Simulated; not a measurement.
Isolated molecules relaxed with PBE0-D4/def2-TZVP; ΔE leaves out vibrations. CBS: MP2 limit from def2 TZ/QZ plus the TZ coupled-cluster correction, frozen cores. This one scheme is used for every species. DFT in def2-TZVPP. B3LYP here is the variant with VWN-RPA as its local correlation; programs differ in this. HSE06 is defined as in plane-wave codes. One conformer a species, not always the lowest.

Reaction (ligand exchange at the Al–Cl bond): `[CH3][Al]([Cl])[N]=C=O` + H–F → `[CH3][Al]([F])[N]=C=O` + HCl

```tsv
level	ΔE (kJ/mol)	difference from CCSD(T)/CBS
PBE-D4	-19.2	0.7
revPBE-D4	-17.4	2.5
BLYP-D4	-27.9	-8.0
r2SCAN-D4	-22.3	-2.4
B97M-V	-24.8	-4.9
PBE0-D4	-15.6	4.3
B3LYP-D4	-25.0	-5.1
r2SCANh-D4	-20.8	-0.9
HSE06-D4	-15.1	4.8
BHLYP-D4	-22.6	-2.7
CAM-B3LYP-D4	-28.8	-8.9
ωB97M-V	-22.6	-2.7
B2PLYP	-26.9	-7.0
PBE-QIDH	-16.9	3.0
PBE	-22.1	-2.2
revPBE	-22.0	-2.1
BLYP	-33.6	-13.7
r2SCAN	-23.1	-3.2
B3LYP	-29.8	-9.9
r2SCAN0	-19.9	0.0
HSE06	-17.7	2.2
BHLYP	-27.5	-7.6
CAM-B3LYP	-31.8	-11.9
LC-ωPBE	-24.4	-4.5
RPA@PBE/def2-TZVPP	-26.9	-7.0
HF/def2-SVP	-22.3	-2.4
MP2/def2-SVP	-26.8	-6.9
CCSD/def2-SVP	-29.3	-9.4
CCSD(T)/def2-SVP	-28.6	-8.7
HF/def2-TZVPP	-24.5	-4.6
MP2/def2-TZVPP	-19.2	0.7
SCS-MP2/def2-TZVPP	-23.9	-4.0
CCSD/def2-TZVPP	-24.4	-4.5
CCSD(T)/def2-TZVPP	-23.0	-3.1
HF/def2-QZVPP	-26.7	-6.8
MP2/def2-QZVPP	-18.2	1.7
SCS-MP2/def2-QZVPP	-22.7	-2.8
HF/CBS(def2)	-27.0	-7.1
MP2/CBS(def2)	-16.1	3.8
CCSD/CBS(def2)	-21.4	-1.5
CCSD(T)/CBS	-19.9	0
```

Largest T1 diagnostic among the species: 0.015.

From r2SCAN to r2SCAN0 (25 % exact exchange), in def2-TZVPP and without D4, ΔE moves by +3.2 kJ/mol. The D4 term adds +4.8 kJ/mol with B3LYP and +2.7 kJ/mol with PBE0; it sums over pairs of atoms, weighted by their polarisabilities, and B3LYP, whose exchange is more repulsive, gets the larger term. Leaving LDA and LC-ωPBE aside and taking each functional with its dispersion term where it has one, the values spread over 13.8 kJ/mol, from CAM-B3LYP-D4 to HSE06-D4.

CCSD(T)/CBS has its own doubt, a few kJ/mol and more with outer-core shells, so smaller differences from it don't rank the levels.

Wall times of runs on species here (2 to 9 atoms): BLYP-D4/def2-TZVPP single point (4 runs), 0.15 to 2.1 s each; BHLYP-D4/def2-TZVPP single point (4 runs), 0.2 to 3.5 s each; B3LYP-D4/def2-TZVPP single point (4 runs), 0.25 to 4.9 s each; r2SCANh-D4/def2-TZVPP single point (4 runs), 0.45 to 6 s each; PBE0-D4/def2-TZVP relaxation (4 runs), 0.65 to 60 s each; PBE0-D4/def2-TZVP vibrational analysis (4 runs), 1.2 s to 2.5 min each. They ran on 2 to 4 threads of Arm Neoverse V1 or Intel Xeon Platinum 8581C (where recorded). Some hosts were shared with other jobs. The program was a development build.
